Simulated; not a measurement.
Species: Po I. Configuration: [Hg] 6p4. All-electron calculation, Dirac Kohn-Sham, BLYP, spin-unpolarised, spherical densities, finite nucleus; open shells are shared between the two j in proportion to 2j + 1; Fermi nuclear charge, rms radius 5.5628 fm. Program: a radial shooting solver on a logarithmic mesh with Libxc functionals.

Spin-orbit splittings of the eigenvalues, e(l+1/2) - e(l-1/2), with zeta = 2 splitting/(2l+1) and mean radii in bohr:

| shell | occ. | splitting (eV) | zeta (eV) | <r> j=l-1/2 | <r> j=l+1/2 |
|---|---|---|---|---|---|
| 2p | 6 | 2457 | 1638 | 0.05291 | 0.06208 |
| 3p | 6 | 551.9 | 368.0 | 0.1587 | 0.1754 |
| 3d | 10 | 116.6 | 46.63 | 0.1521 | 0.1571 |
| 4p | 6 | 137.0 | 91.31 | 0.3704 | 0.4053 |
| 4d | 10 | 25.56 | 10.22 | 0.4079 | 0.4190 |
| 4f | 14 | 5.978 | 1.708 | 0.4262 | 0.4322 |
| 5p | 6 | 27.20 | 18.13 | 0.8592 | 0.9470 |
| 5d | 10 | 3.442 | 1.377 | 1.154 | 1.194 |
| 6p | 4 | 2.421 | 1.614 | 2.548 | 2.973 |

The run behind this needed 0.18 s (wall time) on one thread (processor not recorded).
